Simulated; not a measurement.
`C[B](C)[ZnH]` + `N[SiH3]` → `CB(C)N[SiH3]` + `[ZnH2]` at 500 K and 1 bar (cleavage of the B–Zn bond).

Calculated with an electronic-structure code (gas phase, PBE0-D4/def2-TZVP geometries, no zero-point term in ΔE). CCSD(T)/CBS adds triple-zeta CCSD(T) − MP2 to the extrapolated MP2 energy (def2 sets, frozen cores). This one scheme is used for every species. Scalar relativity is left out up to krypton. One conformer a species, not always the lowest.

```csv
species,CCSD(T)/CBS energy (Eh),H − E (kJ/mol),S (J/(mol·K))
`C[B](C)[ZnH]`,-1883.46486,262.1,425.3
`N[SiH3]`,-346.80422,161.3,303.9
`CB(C)N[SiH3]`,-450.78486,371.7,455.7
`[ZnH2]`,-1779.54550,48.1,221.7
```

H − E and S are ideal-gas, rigid-rotor, harmonic terms from PBE0-D4/def2-TZVP, for one conformer and one mirror image of each species. 1 Eh = 2625.50 kJ/mol, R = 8.31446 J/(mol·K).

Question: By hand: ΔE, ΔH, ΔS and ΔG.

Answer: ΔE = (-450.78486) + (-1779.54550) − (-1883.46486) − (-346.80422) = -0.06128 Eh = -160.9 kJ/mol. Δ(H − E) = 371.7 + 48.1 − 262.1 − 161.3 = -3.6, so ΔH = -164.5 kJ/mol. ΔS = 455.7 + 221.7 − 425.3 − 303.9 = -51.8 J/(mol·K). ΔG = -164.5 − 500 × (-51.8)/1000 = -138.6 kJ/mol.

Question: By hand: the equilibrium constant, and the temperature at which ΔG would vanish if ΔH and ΔS stayed fixed.

Answer: log₁₀ K = −ΔG/(RT ln 10) = 14.5. ΔG = 0 at ΔH/ΔS = 3176 K, far beyond where these terms or the molecules hold.

ΔH outweighs TΔS. A doubt of 5 kJ/mol in ΔE shifts log₁₀ K by 0.5 here. Other conformers and mirror images would add mixing entropy, several J/(mol·K) or more a flexible species. Modes under 60 cm⁻¹, often nearly free rotors, make the harmonic entropy too high. These are equilibria of isolated gas molecules and say nothing of rates. Largest T1 diagnostic: 0.016 (customary marks: 0.02 for closed shells, 0.045 for open ones).

Wall-clock times of runs on species here (3 to 15 atoms): PBE0-D4/def2-TZVP relaxation (4 runs), 3.4 to 67 s each; PBE0-D4/def2-TZVP vibrational analysis (4 runs), 9 s to 4.8 min each. They ran on 2 to 4 threads of Arm Neoverse V2 (where recorded). Some hosts were shared with other jobs. The program was a development build.
